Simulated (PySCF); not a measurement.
Positional isomers: silole chloro. Isolated molecules, 0 K electronic values unless said otherwise. Strings in code marks are SMILES.

Level of theory: PBE-D3(BJ)/def2-TZVP // B3LYP-D3(BJ)/def2-TZVP (PySCF). Excitations are Tamm–Dancoff values on a coarser integration grid. The basis has no diffuse functions, so Rydberg states are missing or too high.

```
species               S1 oscillator strength  T1 excitation (TDA) (eV)  HOMO–LUMO gap (eV)
--------------------  ----------------------  ------------------------  ------------------
`ClC1=CC=C[SiH2]1`                     0.142                      2.49                3.03
`C1C(=C[SiH2]C=1)Cl`                   0.048                      2.73                3.30
`Cl[SiH]1C=CC=C1`                      0.032                      2.58                3.18
```
